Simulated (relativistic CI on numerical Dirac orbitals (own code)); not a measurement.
Electric-dipole transitions in Es LXXXII

Calculated at this level of theory: Dirac-Coulomb-Breit CI, orbitals from a KLI potential per configuration, model QED, unscaled Slater integrals (own radial code, finite nucleus).

Configurations in the expansion (outside the closed core [Ne]): 3s²3p⁶, 3s²3p⁵3d, 3s3p⁶3d, 3s²3p⁵4s, 3s²3p⁵4p, 3s²3p⁵4d, 3s²3p⁵4f, 3s3p⁶4s, 3p⁶3d², 3p⁵3d³, 3p⁵3d²4s, 3p⁵3d²4p, 3p⁵3d²4d, 3p⁵3d²4f, 3p⁶3d4s, 3p⁵3d4s², 3p⁵3d4s4p, 3p⁵3d4s4d, 3p⁵3d4s4f. Double excitations out of closed p, d and f shells are left out; levels of such configurations are missing from the list, as are those of other unlisted configurations, and high levels can miss mixing partners.

| λ vac (Å) | Lower | Upper | A (s⁻¹) | log gf | S velocity/length |
| --- | --- | --- | --- | --- | --- |
| 2.2301 | 3s²3p⁶ ¹S0 [1] | 3s²3p⁵4d ¹P°1 [101] | 7.43e+14 | 0.22 | 0.97 |
| 2.3222 | 3s²3p⁵3d ³F°2 [10] | 3s²3p⁵4f ³G3 [171] | 7.34e+14 | 0.62 | 0.98 |
| 2.3245 | 3s²3p⁵3d ³P°0 [2] | 3s²3p⁵4f ³D1 [105] | 3.74e+14 | -0.04 | 0.97 |
| 2.3260 | 3s²3p⁵3d ³F°3 [4] | 3s²3p⁵4f ³F3 [110] | 1.48e+14 | -0.08 | 0.98 |
| 2.3274 | 3s²3p⁵3d ³P°1 [3] | 3s²3p⁵4f ³D2 [109] | 4.50e+14 | 0.26 | 0.98 |
| 2.3291 | 3s²3p⁵3d ³D°2 [5] | 3s²3p⁵4f ³F3 [110] | 5.83e+14 | 0.52 | 0.99 |
| 2.3294 | 3s²3p⁵3d ³F°3 [4] | 3s²3p⁵4f ³G4 [108] | 7.29e+14 | 0.73 | 0.99 |
| 2.3313 | 3s²3p⁵3d ³D°2 [5] | 3s²3p⁵4f ³D2 [109] | 2.54e+14 | 0.01 | 0.98 |
| 2.3325 | 3s²3p⁵3d ³P°1 [3] | 3s²3p⁵4f ³D1 [105] | 3.56e+14 | -0.06 | 0.97 |
| 2.3416 | 3s²3p⁵3d ³D°1 [11] | 3s²3p⁵4f ³F2 [173] | 6.48e+14 | 0.43 | 0.99 |
| 2.4389 | 3s²3p⁵3d ³P°2 [12] | 3s²3p⁵4f ³D3 [175] | 7.12e+14 | 0.65 | 0.98 |
| 2.4413 | 3s²3p⁵3d ³F°3 [13] | 3s²3p⁵4f ³G4 [176] | 7.40e+14 | 0.77 | 0.99 |
| 2.4430 | 3s²3p⁵3d ³F°4 [6] | 3s²3p⁵4f ³G5 [115] | 7.41e+14 | 0.86 | 0.98 |
| 2.4434 | 3s²3p⁵3d ¹D°2 [7] | 3s²3p⁵4f ¹F3 [117] | 6.14e+14 | 0.58 | 0.98 |
| 2.4477 | 3s²3p⁵3d ³D°3 [8] | 3s²3p⁵4f ³F4 [118] | 6.60e+14 | 0.73 | 0.99 |
| 2.4658 | 3s²3p⁵3d ¹P°1 [9] | 3s²3p⁵4f ¹D2 [120] | 5.93e+14 | 0.43 | 1.01 |
| 2.7178 | 3s²3p⁶ ¹S0 [1] | 3s²3p⁵4s ¹P°1 [21] | 1.44e+14 | -0.32 | 0.98 |
| 6.5141 | 3p⁶3d² ¹G4 [26] | 3p⁵3d³ ¹F°3 [142] | 4.17e+13 | 0.27 | 0.98 |
| 6.5297 | 3s²3p⁶ ¹S0 [1] | 3s²3p⁵3d ³D°1 [11] | 4.36e+13 | -0.08 | 0.90 |
| 6.5541 | 3p⁶3d² ¹G4 [26] | 3p⁵3d³ ¹G°4 [139] | 4.97e+13 | 0.46 | 0.93 |
| 6.5794 | 3p⁶3d² ³F4 [32] | 3p⁵3d³ ³G°5 [157] | 3.85e+13 | 0.44 | 0.99 |
| 6.5815 | 3p⁶3d² ³F4 [32] | 3p⁵3d³ ³F°4 [156] | 3.78e+13 | 0.34 | 0.95 |
| 6.6891 | 3s²3p⁵3d ¹D°2 [7] | 3s3p⁶3d ¹D2 [17] | 2.79e+13 | -0.03 | 0.95 |
| 6.7313 | 3s²3p⁵3d ³F°3 [4] | 3s3p⁶3d ³D2 [15] | 5.01e+13 | 0.23 | 0.96 |
| 6.7350 | 3s²3p⁵3d ³F°4 [6] | 3s3p⁶3d ³D3 [16] | 4.60e+13 | 0.34 | 0.96 |
| 6.7645 | 3s²3p⁵3d ³P°1 [3] | 3s3p⁶3d ³D1 [14] | 2.88e+13 | -0.23 | 0.94 |
| 6.8262 | 3s²3p⁵3d ³D°3 [8] | 3s3p⁶3d ³D3 [16] | 1.89e+13 | -0.03 | 0.97 |
| 16.680 | 3s²3p⁵4p ³D2 [23] | 3s²3p⁵4d ³F°3 [86] | 7.70e+12 | 0.35 | 1.02 |
| 17.053 | 3s²3p⁶ ¹S0 [1] | 3s²3p⁵3d ¹P°1 [9] | 4.15e+12 | -0.26 | 0.78 |
| 17.396 | 3s²3p⁵4s ³P°2 [20] | 3s²3p⁵4p ³D3 [58] | 7.49e+12 | 0.38 | 1.01 |

Terms are leading LS components. Brackets give the number of a level in order of energy, since labels repeat. The list gives strong lines, with weight on those to low levels, among the lowest 200 of 1944 levels, so that lines to higher ones, which can be the strongest, are missing. Levels whose partners in the same complex of configurations lie outside the list can be far off, and so can their lines. Rates are taken at the computed energies, electric ones in the length gauge. A velocity-to-length ratio far from 1 marks an uncertain rate.

At this charge energies of transitions that change n are usually good to better than 1 %, and those within a shell (Δn = 0) to a few per cent.

LS names give the leading component of a level, which can be under half, so a name can repeat, a term be missing and a line seem to break the LS rules.

Cost: the calculation behind this took 1.1 s of wall time on one thread of Intel Xeon 6975P-C (Granite Rapids). The host was shared, so the time is rough.
